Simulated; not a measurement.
One change: `C#C[SiH2]S` becomes `C#C[SiH2]O`.

PBE0-D4/def2-TZVP geometries, multiplicity 1. Each molecule was computed in one conformer, which needn't be the lowest.

| property | `C#C[SiH2]S` |
| --- | --- |
| HOMO–LUMO gap (B3LYP/def2-TZVPP) / eV | 6.50 |
| HOMO–LUMO gap (PBE0/def2-TZVPP) / eV | 6.96 |
| LUMO energy (PBE0/def2-TZVPP) / eV | -0.58 |
| HOMO energy (PBE0/def2-TZVPP) / eV | -7.53 |
| HOMO energy (PBE/def2-TZVPP) / eV | -6.30 |
| LUMO energy (PBE/def2-TZVPP) / eV | -1.50 |

(1) What does the change do to each property? (An estimate is asked.)

Answers

(1) Computed: 
```json
{"property": "HOMO–LUMO gap (B3LYP/def2-TZVPP) / eV", "`C#C[SiH2]O`": "7.26", "shift": "0.76"}
{"property": "HOMO–LUMO gap (PBE0/def2-TZVPP) / eV", "`C#C[SiH2]O`": "7.71", "shift": "0.75"}
{"property": "LUMO energy (PBE0/def2-TZVPP) / eV", "`C#C[SiH2]O`": "-0.58", "shift": "0.00"}
{"property": "HOMO energy (PBE0/def2-TZVPP) / eV", "`C#C[SiH2]O`": "-8.30", "shift": "-0.77"}
{"property": "HOMO energy (PBE/def2-TZVPP) / eV", "`C#C[SiH2]O`": "-7.05", "shift": "-0.75"}
{"property": "LUMO energy (PBE/def2-TZVPP) / eV", "`C#C[SiH2]O`": "-1.50", "shift": "0.00"}
```

B3LYP here is the variant with VWN-RPA as its local correlation; programs differ in this.

Positive LUMOs are unbound, so they and the gaps depend on the basis.

Wall-clock times of runs on species here (8 atoms): PBE0-D4/def2-TZVPP single point (2 runs), 2.6 to 3.2 s each; PBE0-D4/def2-TZVP relaxation (2 runs), 22 s each; PBE0-D4/def2-TZVP vibrational analysis (2 runs), 1.7 to 2 min each. They ran on 2 threads of Arm Neoverse V1. The hosts were shared with other jobs. The program was a development build.
